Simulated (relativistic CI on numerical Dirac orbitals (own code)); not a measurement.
Calculated at this level of theory: Dirac-Coulomb-Breit CI, KLI orbitals optimised for each configuration, model QED, unscaled Slater integrals (own radial code, finite nucleus).

The strongest absorption lines from the ground level of an ion, among the configurations computed and to levels below about 47300 eV (vacuum wavelength in Å, gf): 0.3278 (0.028), 0.3278 (0.18), 0.4022 (0.11), 0.4079 (0.81), 0.4416 (0.29), 0.4530 (0.026), 1.2545 (0.56).

Question: Which ion is it?
A. Hs CI
B. Hs CV
C. Hs CIII
D. Fm XCV

Answer: C. Hs CIII has 6 electrons and the ground level 2s²2p² ³P0; the strongest line goes to 2s²2p3d ³D°1. The pattern of lines fixes the number of electrons, and along that sequence the line energies rise steadily with the charge (about as its square where n changes within one kind of shell, about linearly where n is kept but much faster in heavy ions where fine structure, which grows about as Z⁴, sets the gap, and irregularly where shells cross), which fixes Z. Configurations outside the model, such as inner-shell arrays, can give stronger lines. At this charge energies of transitions that change n are usually good to better than 1 %, and those within a shell (Δn = 0) to a few per cent.

LS names give the leading component of a level, which can be under half, so a name can repeat, a term be missing and a line seem to break the LS rules.

Timing: the run behind this took 1.7 s of wall time on one thread (processor not recorded).
